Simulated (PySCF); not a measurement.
Screening by computed properties: pick the candidate that meets the target.

All species are isolated and taken at one optimised geometry, non-relativistic unless stated. Electronic properties by PySCF.

The conformers computed, where there is a choice (atom-mapped SMILES and torsion angles):
- `[CH2:1]=[CH:2][Si@@H:3]([NH:4][SiH3:5])[C:6]1([F:7])[CH2:8][CH2:9]1`: C1–C2–Si3–N4 -11°, C2–Si3–N4–Si5 151°, C2–Si3–C6–F7 168°
- `[CH3:1][C:2](=[S:3])[C@@H:4]([CH3:5])[CH2:6][SiH:7]([F:8])[F:9]`: C1–C2–C4–C5 -69°, C2–C4–C6–Si7 58°, C4–C6–Si7–F8 -85°
- `[CH3:1][Si@@:2]([Cl:3])([CH2:4][SiH3:5])[CH2:6][SiH2:7][F:8]`: C1–Si2–C4–Si5 -54°, C1–Si2–C6–Si7 -174°, Si2–C6–Si7–F8 67°
- `[CH3:1][C@H:2]([C:3]#[N:4])[C@@H:5]([CH3:6])[C:7]([F:8])=[C:9]([F:10])[F:11]`: C1–C2–C5–C6 -178°, C2–C5–C7–F8 -57°
- `[CH3:1][C:2]([F:3])([F:4])[C:5]1=[C:6]([F:7])[C:8](=[O:9])[O:10][C:11]1=[O:12]`: C1–C2–C5–C6 -127°

The conformers of `C[P@](=O)(P)CCCO` and `C=C1CCCC[Si@@H]1Cl` aren't listed.

**Question.** Wanted: HOMO energy between -8 eV and -7.4 eV (PBE0/pcSseg-1) and HOMO–LUMO gap above 7.7 eV (PBE0/pcSseg-1), at GFN2-xTB geometries. Which candidate meets both?
A. `S=C([C@@H](C)C[SiH](F)F)C`
B. `C=C1CCCC[Si@@H]1Cl`
C. `C[Si@@](Cl)(C[SiH3])C[SiH2]F`
D. `C[C@H](C#N)[C@@H](C)C(F)=C(F)F`
E. `C=C[Si@@H](N[SiH3])C1(F)CC1`
F. `C[P@](=O)(P)CCCO`
G. `CC(F)(F)C1=C(F)C(=O)OC1=O`

**Answer.** D. Computed values:
```csv
species,HOMO energy,HOMO–LUMO gap
CC(F)(F)C1=C(F)C(=O)OC1=O,-9.36 eV,5.77 eV
C[Si@@](Cl)(C[SiH3])C[SiH2]F,-8.42 eV,8.72 eV
C[C@H](C#N)[C@@H](C)C(F)=C(F)F,-7.67 eV,7.82 eV
C=C1CCCC[Si@@H]1Cl,-7.51 eV,7.23 eV
C=C[Si@@H](N[SiH3])C1(F)CC1,-7.35 eV,6.77 eV
C[P@](=O)(P)CCCO,-7.13 eV,7.53 eV
S=C([C@@H](C)C[SiH](F)F)C,-6.46 eV,4.30 eV
```

Cost: 7 timed runs behind this (PBE0/pcSseg-1 NMR shielding; inputs of 15 to 21 atoms) took 37 s to 1.9 min of wall time each (median 86 s), on one thread of Arm Neoverse N1 or Arm Neoverse V1 (where recorded). Some hosts were shared, so the times are rough.
